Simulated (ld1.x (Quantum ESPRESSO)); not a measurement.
## An odd input for ld1.x (Quantum ESPRESSO) 7.5 (Pa (Z = 91))

Command:

```bash
ld1.x < Pa.in > Pa.out
```

Input:

```
&input
   title='Pa', zed=91., rel=1, dft='PBE', iswitch=3,
   config='[Rn] 5f2 6d1 7s2 7p0',
   nld=4, rlderiv=4.55, eminld=-5.0, emaxld=5.0, deld=0.02
 /
 &inputp
   pseudotype=3, lpaw=.true., tm=.true., lloc=-2, rcloc=4.00,
   nlcc=.true., new_core_ps=.true., rcore=0.80,
   which_augfun='PSQ', rmatch_augfun=1.00,
   file_pseudopw='Pa.UPF', file_wfcaegen='ae.wfc', file_wfcncgen='nc.wfc', file_beta='beta', file_chi='chi', file_wfcusgen='us.wfc'
 /
8
6S  1  0   2.00   0.00  2.00  2.70  0.0
7S  2  0   2.00   0.00  2.00  2.70  0.0
6P  2  1   6.00   0.00  2.90  3.45  0.0
7P  3  1   0.00   0.00  2.90  3.45  0.0
6D  3  2   1.00   0.00  3.55  4.20  0.0
6D  3  2   0.00   0.35  3.55  4.20  0.0
5F  4  3   2.00   0.00  0.90  1.10  0.0
5F  4  3   0.00   1.20  0.90  1.10  0.0
 &test
   configts(1)='6s2 6p6 6d1 7s2 7p0'
 /
```

This is an input that runs to its end, with one change: 5f left out of the test configuration.

Q: How does the run end?

A: The program stops in the test that follows the generation: "run_pseudo: Errors in PS-KS equation".

```
       Zero norm: self consistency problem; state:  4 (l=  0, j=0.0)
       Zero norm: self consistency problem; state:  1 (l=  0, j=0.0)
       Zero norm: self consistency problem; state:  2 (l=  1, j=0.0)
       Zero norm: self consistency problem; state:  3 (l=  2, j=0.0)
       Zero norm: self consistency problem; state:  4 (l=  0, j=0.0)

 %%%%%%%%%%%%%%%%%%%%%%%%%%%%%%%%%%%%%%%%%%%%%%%%%%%%%%%%%%%%%%%%%%%%%%%%%%%%%%
     Error in routine run_pseudo (1):
     Errors in PS-KS equation
 %%%%%%%%%%%%%%%%%%%%%%%%%%%%%%%%%%%%%%%%%%%%%%%%%%%%%%%%%%%%%%%%%%%%%%%%%%%%%%

     stopping ...
```

Of two timed runs behind this (1 unconverged or failed), the shorter lasted 1.1 s of wall time and the longer 2.9 s, on one thread (processor not recorded).
